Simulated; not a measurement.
Input (LC-wPBE/def2-TZVPD):

Input:
```yaml
crystal:
  periodic: [false, false, false]
  atoms:
    - {symbol: C, position_ang: [-1.97981384, 0.31345445, 0.08106135]}
    - {symbol: C, position_ang: [-0.59520771, 0.33550821, 0.22445860]}
    - {symbol: C, position_ang: [0.41655720, -0.47129340, -0.27200996]}
    - {symbol: C, position_ang: [1.87146543, -0.19567638, -0.05193242]}
    - {symbol: H, position_ang: [-2.60393903, 1.02062362, 0.61400246]}
    - {symbol: H, position_ang: [-2.48447479, -0.44772868, -0.50777386]}
    - {symbol: H, position_ang: [-0.22722236, 1.15471460, 0.85683163]}
    - {symbol: H, position_ang: [0.16332696, -1.30682459, -0.92435528]}
    - {symbol: H, position_ang: [1.99224342, 0.62843535, 0.66328125]}
    - {symbol: H, position_ang: [2.44082811, 0.10710347, -0.95719285]}
    - {symbol: H, position_ang: [2.44123108, -1.04828114, 0.36574115]}
basis:
  gaussian:
    orbitals: def2-TZVPD
hamiltonian:
  xc: {name: LC-wPBE}
total_charge: -1
output: {forces: true}
```

End of the output:

```
integrals: 0.11 GiB planned
1053 factors; their error is unknown
integrals: 0.15 GiB planned
554 factors; integrals over basis functions are off by at most 1.2e-5 eV
mean field: 1.24 GiB planned
mean field evaluation 1: about -4256.8555 eV, gradient 3.1e1 eV
mean field evaluation 2: about -4258.2818 eV, gradient 2.1e1 eV
mean field evaluation 4: about -4259.3532 eV, gradient 1.5e0 eV
mean field evaluation 8: about -4259.3641 eV, gradient 9.9e-2 eV
mean field evaluation 16: about -4259.3179 eV, gradient 5.9e-4 eV
mean field -4259.31789090 eV, -156.5270454213 hartree, gradient 3.9e-5 eV, S^2 0.000000; 0 other end points of the search recorded, 0 dependent functions left out
the calculation of the forces begins
reference -4259.31789091 eV, -156.5270454216 hartree; 16, 16 occupied and 195, 195 virtual orbitals, 1053 factors
Total energy: -4259.31789091 eV, -156.5270454216 hartree
Atom 0 at    -1.979814     0.313454     0.081061 Å, force     0.249919    -0.045385     0.015259 eV/Å
Atom 1 at    -0.595208     0.335508     0.224459 Å, force     0.073522    -0.186392    -0.123322 eV/Å
Atom 2 at     0.416557    -0.471293    -0.272010 Å, force    -0.238960     0.177082     0.048330 eV/Å
Atom 3 at     1.871465    -0.195676    -0.051932 Å, force     0.204749     0.027558     0.005110 eV/Å
Atom 4 at    -2.603939     1.020624     0.614002 Å, force     0.004763     0.054729     0.026282 eV/Å
Atom 5 at    -2.484475    -0.447729    -0.507774 Å, force     0.011971    -0.024182    -0.016530 eV/Å
Atom 6 at    -0.227222     1.154715     0.856832 Å, force    -0.012499    -0.013755    -0.011075 eV/Å
Atom 7 at     0.163327    -1.306825    -0.924355 Å, force    -0.015783     0.004807     0.004376 eV/Å
Atom 8 at     1.992243     0.628435     0.663281 Å, force    -0.011917    -0.038049    -0.025673 eV/Å
Atom 9 at     2.440828     0.107103    -0.957193 Å, force    -0.150714    -0.037062     0.100430 eV/Å
Atom 10 at     2.441231    -1.048281     0.365741 Å, force    -0.115050     0.080648    -0.023187 eV/Å
Dipole moment:     0.660241     0.001482     0.042261 e Å
```

It need not be the lowest isomer of its formula. Whether it binds its extra electron was not tested at this geometry.
